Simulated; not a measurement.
A geometry optimisation was started from the structure below. [GaH3(OH)]−, start shape: square planar, trans H/H, H/O.

```xyz
6

Ga    -0.4533     0.0000    -0.1465
O      1.4940     0.0000    -0.1465
H      1.9039     0.0000     0.7326
H     -0.4533     1.5847    -0.1465
H     -2.0380     0.0000    -0.1465
H     -0.4533    -1.5847    -0.1465
```
Charge -1, spin multiplicity 1.

Method: PBE/def2-TZVPD, restricted.

After 15 energy evaluations the energy has fallen by 55.5 kcal/mol and the intended bonds are there, in a shape that is tetrahedral. The end point (Cs): probably a shallow saddle point (51i cm⁻¹; another run reaches a lower structure with the same bonds). The lowest imaginary mode moves mainly H3. The symmetry of the start probably held the run here.
Displaced along the imaginary mode, the structure relaxes by a further 0.02 kcal/mol and now the bonds are those of the previous point, in a shape that is tetrahedral (now against before: another conformation, H–Ga–O–H torsions 36/84/156° against 0/120°). The end point (C1): not proven a minimum (small imaginary modes left: 25i cm⁻¹).

Final geometry:
```xyz
6

Ga    -0.3844     0.0263    -0.2661
O      1.4422     0.1354     0.3372
H      1.4847    -0.3578     1.1717
H     -0.6058     1.3115    -1.2319
H     -1.3383     0.0661     1.0644
H     -0.5984    -1.3783    -1.0753
```

Bonds are judged by distance (1.2 times the sum of covalent radii, 1.32 for bridging hydrogen, 1.5 where pieces are held stiffly; atoms across a flat four-ring of two O, N, S or halogen bridges, and doubly bridged s-block atoms, are not joined).
